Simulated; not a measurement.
SbH2(tBu) (C4H11Sb), relaxed as a singlet with RKS r2SCAN-D4/def2-SVP, starting from the GFN2-xTB geometry. Force threshold 0.02 eV/Å.

In the def2 sets Sb takes a core potential; there is no spin–orbit coupling. Another isomer (singlet) lies 0.35 eV lower at PBE0-D4/def2-TZVP; other spin states weren't run for this one.

Start:

```xyz
16

C     0.100   -0.100    0.023
C    -0.055   -1.130    1.130
C     0.527   -0.779   -1.268
C    -1.204    0.649   -0.185
Sb    1.694    1.312    0.612
H     1.298    2.384   -0.654
H     0.640    2.195    1.618
H    -0.836   -1.848    0.877
H     0.872   -1.682    1.283
H    -0.329   -0.650    2.068
H     1.462   -1.322   -1.133
H     0.667   -0.045   -2.061
H    -0.232   -1.490   -1.595
H    -1.092    1.412   -0.954
H    -1.522    1.133    0.738
H    -1.991   -0.039   -0.498
```

```json
{"step": "1", "energy (eV)": "-10861.3819", "largest force component (eV/Å)": "0.460", "SCF passes": "19"}
{"step": "2", "energy (eV)": "-10861.4214", "largest force component (eV/Å)": "0.233", "SCF passes": "19"}
{"step": "3", "energy (eV)": "-10861.4422", "largest force component (eV/Å)": "0.061", "SCF passes": "20"}
{"step": "4", "energy (eV)": "-10861.4425", "largest force component (eV/Å)": "0.109", "SCF passes": "20"}
{"step": "5", "energy (eV)": "-10861.4433", "largest force component (eV/Å)": "0.013", "SCF passes": "20"}
```

Force components are those of the run's own axes.

End:

```
atom    x (Å)    y (Å)    z (Å)
  C1   0.0913  -0.0931   0.0137
  C2  -0.0517  -1.1170   1.1407
  C3   0.5338  -0.7810  -1.2786
  C4  -1.2240   0.6514  -0.2013
 Sb5   1.7243   1.3210   0.6027
  H6   1.3242   2.4405  -0.6410
  H7   0.7191   2.1651   1.7146
  H8  -0.8292  -1.8590   0.8764
  H9   0.8837  -1.6724   1.3203
 H10  -0.3576  -0.6468   2.0900
 H11   1.4838  -1.3272  -1.1560
 H12   0.6562  -0.0639  -2.1070
 H13  -0.2307  -1.5176  -1.5917
 H14  -1.1456   1.4049  -1.0009
 H15  -1.5632   1.1619   0.7138
 H16  -2.0145  -0.0669  -0.4956
```

By distances, no bond broke or formed. The bond that changes most is C1–Sb5, from 2.21 to 2.24 Å (atoms count from 1).

No frequencies were taken in this run, so the end may be a saddle point.

It took 11 s on 4 threads of Arm Neoverse V2 on a shared host.
